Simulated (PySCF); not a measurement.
The aim was a calculation of C5H12OSi (SMILES C=CC[Si](C)(C)O), singlet, geometry from GFN2-xTB with CASSCF(6,4)/STO-3G run with PySCF.

Input for PySCF:
```python
from pyscf import gto, scf, mcscf
import numpy

mol = gto.M(
    atom='''
C     1.67786164    1.70851651   -1.66813771
C     1.57940346    0.44527856   -1.28892222
C     1.37632453   -0.00346227    0.11274115
Si   -0.49454719   -0.31019796    0.44547522
C    -1.11403407   -1.70552958   -0.69527840
C    -0.81403196   -0.70707721    2.27276789
O    -1.31585745    1.07859902    0.17416835
H     1.79646180    1.99093430   -2.70055294
H     1.66180407    2.51453200   -0.95195117
H     1.59972970   -0.34125884   -2.03251664
H     1.94671800   -0.91165913    0.29683055
H     1.73401726    0.76157896    0.80160554
H    -2.17879661   -1.87033603   -0.56006047
H    -0.95295378   -1.46426585   -1.74235188
H    -0.61062890   -2.64589572   -0.49572301
H    -0.35106858   -1.64354348    2.56511145
H    -0.42742426    0.07280276    2.92030274
H    -1.87883109   -0.79052307    2.46095488
H    -1.12164883    1.61525727   -0.59067301
''',
    basis='sto-3g',
    verbose=3,
)

mf = scf.RHF(mol)
mf.kernel()
mc = mcscf.CASSCF(mf, 4, 7)
mc.fix_spin_(ss=0.0)
mc.kernel()
occ = numpy.linalg.eigvalsh(mc.fcisolver.make_rdm1(mc.ci, mc.ncas, mc.nelecas))[::-1]
ss = mc.fcisolver.spin_square(mc.ci, mc.ncas, mc.nelecas)[0]
print('natural occupations', occ.round(4), ' <S^2>', round(ss, 4))
```

It wrote (shortened):

```
converged SCF energy = -553.487803269814
Traceback (most recent call last):
  File "input.py", line 34, in <module>
  File "site-packages/pyscf/mcscf/mc1step.py", line 870, in kernel
  File "site-packages/pyscf/mcscf/casci.py", line 875, in check_sanity
  File "site-packages/pyscf/mcscf/casci.py", line 825, in ncore
AssertionError
```

Question: Find the mistake and give the fix.

Answer: The active electrons leave an odd number for the core. The run stops with an error: `AssertionError`. Mend: 6 active electrons.
```diff
 mf.kernel()
-mc = mcscf.CASSCF(mf, 4, 7)
+mc = mcscf.CASSCF(mf, 4, 6)
 mc.fix_spin_(ss=0.0)
```
The mended run converges to -553.52976 Eh.
